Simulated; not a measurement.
A structure relaxed at PBE0-D4/def2-TZVP, charge 0, multiplicity 1:

```xyz
12

F     2.194    1.443    0.090
C     1.558    0.344   -0.329
C     0.289    0.082   -0.050
Si   -0.402   -1.504   -0.733
Si   -0.786    1.217    0.970
H     2.229   -0.278   -0.917
H    -1.563   -1.224   -1.617
H    -0.868   -2.385    0.371
H     0.656   -2.204   -1.511
H    -1.936    1.661    0.139
H    -1.326    0.449    2.123
H    -0.044    2.400    1.465
```

(1) Give its formula and SMILES.

(2) Point group (tolerance 0.08 Å, 0.16 Å for H)?

(3) Summarise the bond lengths by kind.

## Answers

(1) C2H7FSi2, `FC=C([SiH3])[SiH3]`.

(2) Cs.

(3) 1 × C–F 1.338 Å; 1 × C–C 1.326 Å; 1 × C–H 1.088 Å; 2 × C–Si 1.860 to 1.866 Å; 6 × H–Si 1.482 to 1.488 Å.

Results of the Gaussian-basis code of the program.

Wall-clock times of runs on this molecule (12 atoms): PBE0-D4/def2-TZVP relaxation, 25 s; PBE0-D4/def2-TZVP vibrational analysis, 3 min. They ran on 4 threads of Arm Neoverse V1. The hosts were shared, and the program was a development build.
